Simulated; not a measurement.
Gas-phase electronic energies from the program, PBE0-D4/def2-TZVP geometries. CCSD(T)/CBS adds triple-zeta CCSD(T) − MP2 to the extrapolated MP2 energy (def2 sets, frozen cores). Each species was taken in one conformer, which may not be the lowest.

`FC[SiH](F)[SiH3]` + `[SiH3]CS` → `FCSC[SiH3]` + `F[SiH2][SiH3]`  (substitution at a C–Si bond)

| species | SCS-MP2/def2-QZVPP energy (Eh) |
| --- | --- |
| `FC[SiH](F)[SiH3]` | -819.31192 |
| `[SiH3]CS` | -728.41987 |
| `FCSC[SiH3]` | -866.80445 |
| `F[SiH2][SiH3]` | -680.92237 |

Q: Work out ΔE.

A: ΔE = (-866.80445) + (-680.92237) − (-819.31192) − (-728.41987) = 0.00497 Eh = +3.1 kcal/mol. CCSD(T)/CBS gives +3.3 kcal/mol.

Largest T1 diagnostic among the species: 0.012.

In def2-TZVPP, CCSD(T) changes the Hartree–Fock value by −0.9 kcal/mol (the triples alone add −0.5 kcal/mol) and MP2 changes it by −1.6 kcal/mol.

Wall-clock times of runs on species here: PBE0-D4/def2-TZVP vibrational analysis (3 runs), 40 s to 2.6 min each. They ran on 2 to 4 threads of Arm Neoverse V1 or Intel Xeon at 2.8 GHz (where recorded). Some shared hosts; development build.
